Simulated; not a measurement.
Gas-phase electronic energies from the program, PBE0-D4/def2-TZVP geometries. CCSD(T)/CBS is the MP2 limit (def2-TZVPP, def2-QZVPP) plus CCSD(T) − MP2 in def2-TZVPP, frozen cores. Functionals use def2-TZVPP. Each species was taken in one conformer, which may not be the lowest.

Consider the formal exchange of groups at a C–C bond: `CCNCS` + `BCCO` → `CBCCO` + `CNCS`.

`CCNCS`:

Z-matrix (Å, degrees):
```
C
C 1 1.523
H 1 1.093 2 112.0
H 1 1.093 2 110.7 3 -119.8
H 1 1.094 2 110.9 3 120.6
N 2 1.452 1 116.3 3 -62.3
H 2 1.094 1 109.5 3 176.0
H 2 1.096 1 109.7 3 59.9
C 6 1.438 2 114.8 1 64.0
H 6 1.013 2 111.3 1 -61.7
S 9 1.805 6 111.8 2 178.1
H 9 1.101 6 115.5 2 -63.9
H 9 1.093 6 108.7 2 56.5
H 11 1.343 9 95.9 6 -56.2
```

`BCCO`:

```xyz
11

B    -0.070    0.631    1.594
C    -0.461    0.249    0.143
C     0.573   -0.469   -0.701
O     0.225   -0.563   -2.067
H     1.069    0.591    1.967
H    -0.907    1.024    2.355
H    -0.679    1.232   -0.317
H    -1.430   -0.267    0.118
H     0.769   -1.467   -0.282
H     1.518    0.077   -0.674
H    -0.607   -1.038   -2.135
```

`CBCCO`:

Cartesian coordinates in Å:
```
C 0.744 1.398 1.210
B -0.024 0.045 1.279
C -0.505 -0.785 0.045
C -0.119 -0.307 -1.339
O -0.714 -1.054 -2.382
H 1.185 1.655 0.245
H 1.502 1.489 1.994
H 0.004 2.178 1.448
H -0.321 -0.379 2.365
H -0.171 -1.824 0.201
H -1.601 -0.857 0.118
H -0.456 0.721 -1.492
H 0.975 -0.302 -1.444
H -0.498 -1.980 -2.248
```

`CNCS`:

```xyz
11

C     0.236   -1.310    0.854
N    -0.417   -0.045    0.598
C    -0.107    0.498   -0.695
S    -1.099    2.004   -0.927
H    -0.007   -1.647    1.863
H     1.333   -1.278    0.754
H    -0.139   -2.063    0.155
H    -0.195    0.634    1.315
H    -0.380   -0.240   -1.454
H     0.953    0.757   -0.842
H    -0.178    2.689   -1.622
```

Problem. Is it downhill or uphill in electronic energy at CCSD(T)/CBS, and by how much? (Best estimate.)

Solution. The program gave: Downhill: ΔE = -40.2 kJ/mol.

Problem. What do these levels give: PBE-D4, ωB97M-V, B2PLYP, CCSD(T)/def2-TZVPP, SCS-MP2/def2-QZVPP, HF/CBS(def2)? (An estimate is asked.)

Solution. Computed: PBE-D4 -44.9, ωB97M-V -41.9, B2PLYP -41.4, CCSD(T)/def2-TZVPP -38.7, SCS-MP2/def2-QZVPP -37.7, HF/CBS(def2) -36.2 kJ/mol.

Largest T1 diagnostic among the species: 0.010.

Wall-clock times of runs on species here (11 to 14 atoms): PBE-D4/def2-TZVPP single point (4 runs), 1.6 to 3.4 s each; PBE0-D4/def2-TZVPP single point (4 runs), 1.6 to 4 s each; wB97M-V/def2-TZVPP single point (4 runs), 6 to 15 s each; MP2/def2-QZVPP single point (4 runs), 15 to 40 s each; PBE0-D4/def2-TZVP vibrational analysis (3 runs), 74 s to 3.1 min each; CCSD(T)/def2-TZVPP single point (4 runs), 72 s to 5.8 min each. They ran on 2 to 4 threads of various AMD EPYC, Arm Neoverse and Intel Xeon processors. The hosts were shared, so the times are rough. The program was a development build.
